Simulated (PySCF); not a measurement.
Broadened absorption spectrum of C6H5NP2S

Compound: C₆H₅NP₂S.
Cartesian coordinates in Å at the PBE0-D3(BJ)/def2-SVP level; atoms count from 1:
```
atom  x, y, z in Å
C1    -3.0361    0.1511   -0.2453
S2    -1.9821   -1.2725    0.0547
C3    -0.3590   -0.6061    0.1658
C4     0.6362   -1.5761    0.3841
P5     2.3358   -1.3938    0.5641
C6     2.5842    0.3359    0.4095
C7     3.9367    0.7719    0.5216
N8     5.0392    1.1279    0.6116
P9     1.4121    1.6010    0.1350
C10   -0.0947    0.7630    0.0478
H11   -4.0533   -0.2553   -0.3293
H12   -3.0115    0.8635    0.5922
H13   -2.7811    0.6563   -1.1875
H14    0.2968   -2.6168    0.4540
H15   -0.9390    1.4363   -0.1229
```

Method: TDDFT CAM-B3LYP/def2-SVPD, vertical, gas phase, core orbitals frozen in the response (PySCF).

Each state is given a Gaussian of 0.3 eV full width at half maximum, with ε(max) = 2.175×10⁸ f / Δν̃ (Δν̃ the width in cm⁻¹). The cross-section is σ = 3.8235×10⁻²¹ ε cm², given in Mb (10⁻¹⁸ cm²). The width is an assumption, not a result. The curve ends short of the highest state used, and states not computed would add to its high-energy end.

| λ (nm) | σ (Mb) |
| --- | --- |
| 247.3 | 115.94 |
| 249.7 | 114.22 |
| 252.0 | 105.21 |
| 254.3 | 93.94 |
| 256.7 | 83.01 |
| 259.0 | 73.57 |
| 261.4 | 63.44 |
| 263.7 | 52.57 |
| 266.0 | 40.92 |
| 268.4 | 29.27 |
| 270.7 | 19.96 |
| 273.0 | 13.22 |
| 275.4 | 8.98 |
| 277.7 | 7.20 |
| 280.1 | 7.12 |
| 282.4 | 8.38 |
| 284.7 | 10.85 |
| 287.1 | 15.03 |
| 289.4 | 21.05 |
| 291.7 | 29.45 |
| 294.1 | 40.80 |
| 296.4 | 53.57 |
| 298.8 | 67.51 |
| 301.1 | 79.68 |
| 303.4 | 88.87 |
| 305.8 | 93.76 |
| 308.1 | 93.26 |
| 310.4 | 87.91 |
| 312.8 | 78.23 |
| 315.1 | 66.49 |
| 317.4 | 53.91 |
| 319.8 | 41.29 |
| 322.1 | 30.63 |
| 324.5 | 21.50 |
| 326.8 | 14.76 |
| 329.1 | 9.81 |
| 331.5 | 6.21 |
| 333.8 | 3.92 |
| 336.1 | 2.44 |
| 338.5 | 1.48 |
| 340.8 | 0.92 |
| 343.2 | 0.56 |
| 345.5 | 0.36 |
| 347.8 | 0.23 |
| 350.2 | 0.15 |
| 352.5 | 0.10 |
| 354.8 | 0.07 |
| 357.2 | 0.04 |
| 359.5 | 0.03 |
| 361.9 | 0.02 |
| 364.2 | 0.01 |
| 366.5 | 0.01 |
| 368.9 | 0.00 |
| 371.2 | 0.00 |
| 373.5 | 0.00 |
| 375.9 | 0.00 |

(1) Where are the band maxima, and which computed states make them?

(2) On this curve, what absorbance would a 10⁻⁴ mol/L sample give at 280 nm over a 1 cm path?

(3) Coming from long wavelengths, where does ε first pass 100 L mol⁻¹ cm⁻¹?

Results:

(1) 307 nm (4.04 eV), ε about 25000, made up of S2 (99%); 248 nm (5.00 eV), ε about 30000, made up of S6 (91%) (ε in L mol⁻¹ cm⁻¹; maxima over ε = 5, shares over 10%). The states used: S1 3.75 eV (f 0.0012); S2 4.04 eV (f 0.271); S3 4.16 eV (f 0.0019); S4 4.33 eV (f 0.018); S5 4.77 eV (f 0.157); S6 5.02 eV (f 0.314); S7 5.40 eV (f 0.0048); S8 5.44 eV (f 0.040); S9 5.54 eV (f 0.0009); S10 5.61 eV (f 0.110).

(2) 280 nm is 4.428 eV, where ε is about 1900 L mol⁻¹ cm⁻¹, so A = ε c l ≈ 0.19 (Beer–Lambert, with the gas-phase spectrum and the assumed width).

(3) At about 345 nm (3.59 eV), 0.16 eV below S1.

The vertical ionisation energy (ΔSCF) is 8.73 eV, 3.12 eV above S10.

One conformer stands for the species.

Time and hardware: the TDDFT CAM-B3LYP/def2-SVPD run behind this (15 atoms in its input) needed 14 min of wall time on one thread of Arm Neoverse N1, with a peak memory of 1.3 GiB. The host was shared with other jobs, which can slow a run.
